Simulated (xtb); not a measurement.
Input for xtb:
```
$ xtb mol.xyz --gfn 2 --opt vtight --json

# file mol.xyz
8

C     -1.05880209    -0.19434162     0.07807330
Si     0.85405694     0.20758469     0.02057710
Cl     1.73509102    -0.92823551    -1.43527209
Cl     1.13512324     2.10754500    -0.49461599
Cl     1.64417335    -0.20601571     1.80359302
H     -1.23164179    -1.23493255     0.29821058
H     -1.57848318     0.44832851     0.76446168
H     -1.54949227    -0.06671258    -0.93596242
```

**Question.** Give the HOMO-LUMO gap at the level GFN2-xTB in xtb.

**Answer.** 6.85 eV

**Question.** Give the total energy at the end of the optimisation at the level GFN2-xTB.

**Answer.** -19.172301 Ha

**Question.** Predict the dipole moment from GFN2-xTB.

**Answer.** 1.93 D
